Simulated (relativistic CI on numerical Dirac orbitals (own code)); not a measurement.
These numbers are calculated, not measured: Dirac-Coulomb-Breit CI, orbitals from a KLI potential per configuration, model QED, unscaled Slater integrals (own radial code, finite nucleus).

The strongest absorption lines from the ground level of an ion, among the configurations computed and to levels below about 1030 eV (vacuum wavelength in nm, gf): 2.0937 (1.6), 2.4001 (2.1), 2.4057 (5.2), 2.4105 (6.1), 2.7289 (2.8), 2.7350 (0.68), 2.8299 (0.9), 5.1621 (2.6).

Problem. Which ion is it?
A. Mc50+
B. Mc48+
C. Bh42+
D. Rg46+

Solution. A. Mc50+ has 65 electrons and the ground level 4f14 5s2 5p3 2P°_3/2; the strongest line goes to 4f14 5s2 5p2 5d 2D_5/2. The pattern of lines fixes the number of electrons, and along that sequence the line energies rise steadily with the charge (about as its square where n changes within one kind of shell, about linearly where n is kept but much faster in heavy ions where fine structure, which grows about as Z⁴, sets the gap, and irregularly where shells cross), which fixes Z. Configurations outside the model, such as inner-shell arrays, can give stronger lines. At this charge energies of transitions that change n are usually good to better than 1 %, and those within a shell (Δn = 0) to a few per cent.

LS names give the leading component of a level, which can be under half, so a name can repeat, a term be missing and a line seem to break the LS rules.

Run time: the calculation behind this took 1.5 s (wall time) on one thread (processor not recorded).
